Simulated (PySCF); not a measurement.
## How methods differ on the ionisation energy of Np⁸¹⁺

Np⁸¹⁺ [Ne] 3s2 (1S) → Np⁸²⁺ [Ne] 3s1 (2S), as a difference of total energies. All numbers are calculated (PySCF 2.14, the spin-free X2C one-electron Hamiltonian (Gaussian nucleus), in an even-tempered Gaussian basis (16 s from 30 bohr⁻², ratio 2.5; 12 p from 39 bohr⁻², ratio 2.5; 4 d from 140 bohr⁻², ratio 2.7; 4 f from 210 bohr⁻², ratio 2.7)). Correlated levels: outer shells: 1s2 frozen; virtual orbitals above 40 to 60 times the deepest correlated orbital energy dropped. The calculations carry no spin-orbit coupling.

```json
{"method": "UHF", "ionisation energy (eV)": "12333.6"}
{"method": "LDA", "ionisation energy (eV)": "12339.4"}
{"method": "PBE", "ionisation energy (eV)": "12347.2"}
{"method": "PBE0", "ionisation energy (eV)": "12344.1"}
{"method": "r2SCAN", "ionisation energy (eV)": "12333.2"}
{"method": "M06-L", "ionisation energy (eV)": "12331.8"}
{"method": "B97-3", "ionisation energy (eV)": "12342.3"}
{"method": "MP2 (outer shells)", "ionisation energy (eV)": "12336.7"}
{"method": "SCS-MP2 (outer shells)", "ionisation energy (eV)": "12337.0"}
```

Q: How much does correlation contribute at MP2 (outer shells)?

A: 12336.7 − (12333.6) = 3.1 eV, measured against UHF.

Breit and QED terms and the two-electron picture change are absent.

For comparison: 12320 ± 160 eV (theoretical estimate listed by NIST; NIST Atomic Spectra Database, ionization energies).
